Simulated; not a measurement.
`C=[CH][SnH2][CH3]` from Hartree–Fock to CCSD(T)

Z-matrix (Å, degrees):
```
Sn
C 1 2.129
C 1 2.139 2 108.1
H 1 1.713 2 109.8 3 120.7
H 1 1.713 2 109.8 3 -120.7
C 2 1.328 1 122.4 3 -0.4
H 2 1.088 1 119.0 3 179.7
H 3 1.090 1 110.1 2 60.1
H 3 1.090 1 110.0 2 180.0
H 3 1.090 1 110.1 2 -60.1
H 6 1.087 2 122.3 1 0.0
H 6 1.088 2 122.0 1 -180.0
```

Total charge 0; spin multiplicity 1. Correlated methods include outer-core shells of Sn, which these sets cover unevenly. Sn takes the def2 core potential. The structure was optimised at the PBE0-D4/def2-TZVP level. It is one conformer, not always the lowest. Frozen core, restricted reference.

| basis | HF (Eh) | MP2 corr. | CCSD corr. | (T) | CCSD(T) total |
| --- | --- | --- | --- | --- | --- |
| def2-SVP | -331.46543 | -0.53394 | -0.59148 | ? | ? |
| def2-TZVPP | -331.60891 | ? | -0.88239 | ? | ? |
| def2-QZVPP | ? | -1.08959 | – | – | – |

Question: Fill in the withheld values. (Best estimate.)

Answer: The calculation gave: def2-SVP (T): -0.01954; def2-SVP CCSD(T) total: -332.07645; def2-TZVPP MP2 corr.: -0.84571; def2-TZVPP (T): -0.03339; def2-TZVPP CCSD(T) total: -332.52469; def2-QZVPP HF (Eh): -331.61624.

Wall times of runs on this molecule (12 atoms): PBE0-D4/def2-SVP single point, 0.75 s; CCSD(T)/def2-SVP single point, 4.2 s; PBE0-D4/def2-TZVP relaxation, 16 s; PBE0-D4/def2-TZVP vibrational analysis, 1.9 min. They ran on 4 threads of Intel Xeon Platinum 8581C. The hosts were shared, and the program was a development build.
